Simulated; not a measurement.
A structure relaxed at r2SCAN-D4/def2-SVP, charge 0, singlet:

Cartesian coordinates in Å:
```
Co 0.107 0.033 -0.121
N 1.184 0.348 -1.323
O 1.941 0.566 -2.165
C -0.334 1.442 0.893
O -0.602 2.360 1.528
C 0.649 -1.187 1.074
O 1.020 -1.971 1.825
C -1.479 -0.595 -0.668
O -2.486 -0.996 -1.043
```

Give its formula, name or SMILES.

Co(NO)(CO)3 (CoC₃NO₄).

Summarise the bond lengths by kind (pairs closer than 1.2 times the sum of covalent radii, bridged metal pairs left out).

3 × C–Co 1.79 Å; 3 × C–O 1.15 Å; 1 × Co–N 1.64 Å; 1 × N–O 1.15 Å. The metal has 4 neighbours: N 1.64 Å, C 1.79 Å, C 1.79 Å, C 1.79 Å.

Cost: the r2SCAN-D4/def2-SVP relaxation behind this (9 atoms in its input) took 7.5 s of wall time on 4 threads of Intel Xeon 6975P-C. The host was shared with other jobs. The program was a development build.
